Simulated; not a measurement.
Mn(dadMe)Br2 (C4H8Br2MnN2). Charge 0, multiplicity 6. Geometry PBE-D4/def2-SVP.

```xyz
17

Mn   -0.416   -0.540   -1.384
N    -1.263    0.079    0.469
C    -2.673    0.288    0.715
C    -0.362    0.527    1.302
C     1.038    0.353    0.949
N     1.320   -0.003   -0.275
C     2.684   -0.274   -0.676
H    -3.096    0.847   -0.147
H    -2.871    0.841    1.658
H    -3.193   -0.692    0.744
H    -0.637    1.026    2.253
H     1.827    0.518    1.710
H     3.414   -0.134    0.151
H     2.734   -1.317   -1.053
H     2.957    0.386   -1.526
Br   -1.664    0.832   -2.865
Br    0.202   -2.739   -2.026
```

Question: Estimate the α-spin orbital energies around the gap (eV) with HF/STO-3G, PBE-D4/def2-SVP, r2SCAN-D4/def2-TZVP, PBE0-D4/def2-SVP, PBE0-D4/def2-TZVP.

Answer: 
```
orbital  HF/STO-3G  PBE-D4/def2-SVP  r2SCAN-D4/def2-TZVP  PBE0-D4/def2-SVP  PBE0-D4/def2-TZVP
HOMO−13     -15.48            -8.90                -9.50            -11.03             -11.07
HOMO−12     -15.15            -8.84                -9.49            -10.89             -10.94
HOMO−11     -13.60            -8.15                -8.79            -10.09             -10.21
HOMO−10     -13.16            -7.81                -8.41             -9.74              -9.85
 HOMO−9     -12.38            -7.75                -8.36             -9.71              -9.81
 HOMO−8     -11.33            -7.21                -7.98             -9.53              -9.60
 HOMO−7     -11.05            -6.98                -7.69             -9.04              -9.08
 HOMO−6      -9.97            -6.51                -7.10             -8.20              -8.32
 HOMO−5      -9.17            -6.31                -6.94             -7.75              -7.95
 HOMO−4      -8.29            -6.14                -6.65             -7.23              -7.45
 HOMO−3      -7.81            -5.40                -5.96             -6.71              -6.92
 HOMO−2      -7.74            -5.35                -5.93             -6.60              -6.83
 HOMO−1      -7.72            -4.93                -5.55             -6.36              -6.56
   HOMO      -5.13            -4.86                -5.43             -6.19              -6.37
   LUMO       4.69            -3.85                -4.18             -3.51              -3.59
 LUMO+1       7.70            -0.96                -1.08             -0.15              -0.31
 LUMO+2       7.95            -0.04                 0.27              0.65               0.56
 LUMO+3       8.11             0.47                 0.68              1.09               0.70
 LUMO+4      12.03             0.84                 0.97              1.54               0.97
 LUMO+5      13.02             1.56                 1.56              2.32               1.77
 β HOMO      -7.84            -5.81                -6.27             -6.73              -6.98
 β LUMO       5.13            -4.19                -4.38             -3.68              -3.78
```

Run times: 5 timed runs behind this (inputs of 17 atoms) needed 4.8 to 81 s of wall time each (median 16 s), on 4 threads of Arm Neoverse V2. Among them: PBE-D4/def2-SVP single point, 9.5 s; PBE0-D4/def2-SVP single point, 16 s; r2SCAN-D4/def2-TZVP single point, 47 s; PBE0-D4/def2-TZVP single point, 81 s. Launch command: `dft run in.yaml --threads 4 --pin off --events-out ev --progress --plain --max-ram 9574MiB`. The times give a sense of scale, and aren't a controlled comparison. The hosts were shared, so the times are rough. The program was a development build.
